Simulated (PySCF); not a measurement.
Isomers of C7H13NO, from PySCF, PBE0-D3(BJ)/def2-SVP geometry optimisation, gas phase. One conformer each, no zero-point energy, no frequencies.

Question: Which is lowest in electronic energy at this level?
A. `[CH3:1][CH2:2][C:3]([NH:4][CH:5]=[O:6])=[C:7]([CH3:8])[CH3:9]` with C1–C2–C3–N4 67°, C2–C3–N4–C5 30°, C3–N4–C5–O6 1°: A = 2240, B = 1168, C = 854.7 MHz, dipole 3.58 D
B. `[CH2:1]=[CH:2][C:3](=[O:4])[N:5]([CH3:6])[CH:7]([CH3:8])[CH3:9]` with C1–C2–C3–O4 5°, C2–C3–N5–C6 5°, C3–N5–C7–C8 124°: A = 3032, B = 991.8, C = 891.8 MHz, dipole 3.32 D
C. `[CH2:1]=[C:2]([CH3:3])[C@H:4]([CH2:5][CH3:6])[C:7]([NH2:8])=[O:9]` with C1–C2–C4–C5 -120°, C2–C4–C5–C6 161°, C2–C4–C7–N8 -55°, C4–C7–N8–H 12° and 175°: A = 1857, B = 1377, C = 1035 MHz, dipole 3.06 D

Answer: C. That is `C=C(C)[C@H](CC)C(N)=O`, 5.4 kcal/mol below the next.

```csv
SMILES,mapped SMILES,E (Eh),relative (kcal/mol),relative (kJ/mol),dipole (D)
C=C(C)[C@H](CC)C(N)=O,[CH2:1]=[C:2]([CH3:3])[C@H:4]([CH2:5][CH3:6])[C:7]([NH2:8])=[O:9],-403.80790,0.0,0.0,3.06
CCC(NC=O)=C(C)C,[CH3:1][CH2:2][C:3]([NH:4][CH:5]=[O:6])=[C:7]([CH3:8])[CH3:9],-403.79934,5.4,22.5,3.58
C=CC(=O)N(C)C(C)C,[CH2:1]=[CH:2][C:3](=[O:4])[N:5]([CH3:6])[CH:7]([CH3:8])[CH3:9],-403.78687,13.2,55.2,3.32
```

As drawn, the lowest has an N–H bond, which the highest lacks.

Cost: 3 timed runs behind this (PBE0-D3(BJ)/def2-SVP geometry optimisation; inputs of 22 atoms) needed 3.9 to 7.4 min of wall time each, on one thread of Arm Neoverse V2 or Intel Xeon Platinum 8488C (where recorded). Some hosts were shared with other jobs, which can slow a run.
